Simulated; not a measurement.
The numbers below are computed, except where a source is named.
Species: neutral bromine. Configuration: [Ar] 3d10 4s2 4p5.

Level of theory: scalar-relativistic Kohn-Sham, r2SCAN, spin-polarised, spherical densities, finite nucleus; open shells are filled with parallel spins first; meta-GGA in the generalised Kohn-Sham scheme; Fermi nuclear charge, rms radius 4.1629 fm (a radial shooting solver on a logarithmic mesh with Libxc functionals).

Energy parts (eV):
total: -70935.872
kinetic: 72472.240
electron-nucleus: -171045.398
Hartree: 30154.130
exchange-correlation: -2516.844

Orbitals (lengths in bohr, moments of r in powers of bohr; r(max) is where P^2 peaks):
| orbital | occ. | eigenvalue (eV) | r(max) |
|---|---|---|---|
| 1s up | 1 | -13352.71 | 0.02792 |
| 1s down | 1 | -13352.62 | 0.02792 |
| 2s up | 1 | -1747.033 | 0.1591 |
| 2s down | 1 | -1747.016 | 0.1591 |
| 2p up | 3 | -1538.725 | 0.1275 |
| 2p down | 3 | -1538.656 | 0.1275 |
| 3s up | 1 | -244.2381 | 0.4833 |
| 3s down | 1 | -244.1582 | 0.4834 |
| 3p up | 3 | -177.6572 | 0.4809 |
| 3p down | 3 | -177.5609 | 0.4810 |
| 3d up | 5 | -68.0261 | 0.4328 |
| 3d down | 5 | -67.8920 | 0.4328 |
| 4s up | 1 | -21.3773 | 1.423 |
| 4s down | 1 | -20.3458 | 1.423 |
| 4p up | 3 | -8.6104 | 1.666 |
| 4p down | 2 | -7.6675 | 1.667 |

The highest occupied level is 4p down at -7.667 eV. The density falls to 0.001 e/bohr^3 at r = 4.13 bohr. The electron density at the nucleus is 4.495e+04 e/bohr^3 (large components only). Spin moment in Bohr magnetons: 1. For comparison, the ionisation energy in NIST's Atomic Spectra Database is 11.814 eV (measured). In exact Kohn-Sham theory the highest level is minus the ionisation energy, but local and semilocal functionals leave it too shallow, through self-interaction and a potential that decays too fast; potentials with the right tail come closer. The spin density at the nucleus is 0.1232 e/bohr^3 (1s -0.1763, 2s 0.0966, 3s 0.1981, 4s 0.0047). Summed over all electrons, <r^2> = 39.75 bohr^2, which gives a Langevin (diamagnetic) susceptibility term of -31.5 x 10^-6 cm^3/mol.

The run behind this took 0.13 s on one thread (processor not recorded).
